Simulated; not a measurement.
Md2+, 99 electrons, occupied as [Rn] 5f13.

Method: Dirac Kohn-Sham, B86b exchange with PBE correlation, spin-unpolarised, spherical densities, finite nucleus; open shells are shared between the two j in proportion to 2j + 1; Fermi nuclear charge, rms radius 5.89 fm (estimated from 0.836 A^(1/3) + 0.57 fm); computed with a radial shooting solver on a logarithmic mesh with Libxc functionals.

Energy parts (hartree):
| part | energy |
|---|---|
| total | -35812.5155 |
| kinetic | 46426.0899 |
| electron-nucleus | -94796.3002 |
| Hartree | 13131.4902 |
| exchange-correlation | -573.7953 |

Orbitals (lengths in bohr, moments of r in powers of bohr; <r^-3> diverges for s and p1/2):
\begin{tabular}{lrrr}
orbital & occ. & eigenvalue (hartree) & <r^-3> \\ \hline
1s1/2 & 2 & -5357.646 & - \\
2s1/2 & 2 & -1038.405 & - \\
2p1/2 & 2 & -1006.313 & - \\
2p3/2 & 4 & -779.9665 & 49890 \\
3s1/2 & 2 & -269.9866 & - \\
3p1/2 & 2 & -254.9071 & - \\
3p3/2 & 4 & -201.4948 & 12900 \\
3d3/2 & 4 & -177.7617 & 2318 \\
3d5/2 & 6 & -167.5807 & 1679 \\
4s1/2 & 2 & -72.67438 & - \\
4p1/2 & 2 & -65.59980 & - \\
4p3/2 & 4 & -51.03686 & 3585 \\
4d3/2 & 4 & -39.87671 & 616.8 \\
4d5/2 & 6 & -37.30632 & 433.0 \\
4f5/2 & 6 & -22.60076 & 112.9 \\
4f7/2 & 8 & -21.88250 & 104.2 \\
5s1/2 & 2 & -17.11929 & - \\
5p1/2 & 2 & -14.17097 & - \\
5p3/2 & 4 & -10.37119 & 928.6 \\
5d3/2 & 4 & -6.05709 & 137.4 \\
5d5/2 & 6 & -5.49745 & 94.38 \\
6s1/2 & 2 & -2.80262 & - \\
6p1/2 & 2 & -1.92507 & - \\
6p3/2 & 4 & -1.35114 & 127.8 \\
5f5/2 & 5.57143 & -0.78397 & 13.15 \\
5f7/2 & 7.42857 & -0.70491 & 11.64 \\
7s1/2 & 0 & -0.58411 & - \\
6d3/2 & 0 & -0.49528 & 7.664 \\
6d5/2 & 0 & -0.46547 & 4.911 \\
7p1/2 & 0 & -0.42117 & - \\
7p3/2 & 0 & -0.35499 & 16.40 \\
\end{tabular}

The highest occupied level is 5f7/2 at -19.182 eV. Summed over all electrons, <r^2> = 52.05 bohr^2, which gives a Langevin (diamagnetic) susceptibility term of -41.2 x 10^-6 cm^3/mol.

Cost: the run behind this took 0.29 s on one thread (processor not recorded).
